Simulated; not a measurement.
Bk II, 96 electrons, occupied as [Rn] 5f8 7s1 7p1 (not the ground configuration). All-electron calculation, scalar-relativistic Kohn-Sham, BLYP, spin-polarised, spherical densities, finite nucleus; open shells are filled with parallel spins first (spin-orbit coupling, left out, can overturn this in heavy ions); Fermi nuclear charge, rms radius 5.82 fm (estimated from 0.836 A^(1/3) + 0.57 fm). Program: a radial shooting solver on a logarithmic mesh with Libxc functionals. Some entries of the table are withheld. Estimate them.

| orbital | occ. | eigenvalue (hartree) | r(max) (bohr) |
|---|---|---|---|
| 1s up | 1 | -4853.933 | 0.007360 |
| 1s down | 1 | -4853.933 | 0.007360 |
| 2s up | 1 | -926.9313 | 0.04444 |
| 2s down | 1 | -926.9302 | 0.04444 |
| 2p up | 3 | -755.4506 | 0.03857 |
| 2p down | 3 | -755.4494 | 0.03857 |
| 3s up | 1 | -238.3622 | 0.1262 |
| 3s down | 1 | -238.3340 | 0.1262 |
| 3p up | 3 | -191.3373 | 0.1303 |
| 3p down | 3 | -191.3076 | 0.1303 |
| 3d up | 5 | -153.7125 | 0.1068 |
| 3d down | 5 | -153.6891 | 0.1068 |
| 4s up | 1 | -62.93006 | 0.2803 |
| 4s down | 1 | -62.91155 | 0.2803 |
| 4p up | 3 | -47.59567 | 0.3021 |
| 4p down | 3 | -47.58016 | 0.3021 |
| 4d up | 5 | -33.28254 | 0.3046 |
| 4d down | 5 | -33.26527 | 0.3047 |
| 4f up | 7 | -18.53701 | 0.2618 |
| 4f down | 7 | -18.50976 | 0.2619 |
| 5s up | 1 | -14.69526 | 0.5745 |
| 5s down | 1 | -14.60744 | 0.5737 |
| 5p up | 3 | -9.83723 | 0.6411 |
| 5p down | 3 | -9.72469 | 0.6399 |
| 5d up | 5 | -5.02615 | 0.7178 |
| 5d down | 5 | -4.89378 | 0.7157 |
| 6s up | 1 | -2.51099 | 1.204 |
| 6s down | 1 | -2.39254 | 1.209 |
| 6p up | 3 | -1.34072 | (1) |
| 6p down | 3 | -1.25382 | (2) |
| 5f up | 7 | (3) | 0.8909 |
| 5f down | 1 | (4) | 0.8902 |
| 7s up | 1 | -0.43919 | 2.980 |
| 7s down | 0 | -0.39408 | 2.993 |
| 7p up | 1 | -0.25190 | (5) |

Answer. 
(1) 6p up r(max) (bohr): 1.447
(2) 6p down r(max) (bohr): 1.462
(3) 5f up eigenvalue (hartree): -0.66120
(4) 5f down eigenvalue (hartree): -0.53281
(5) 7p up r(max) (bohr): 3.954

The calculation behind this took 0.48 s (wall time) on one thread (processor not recorded).
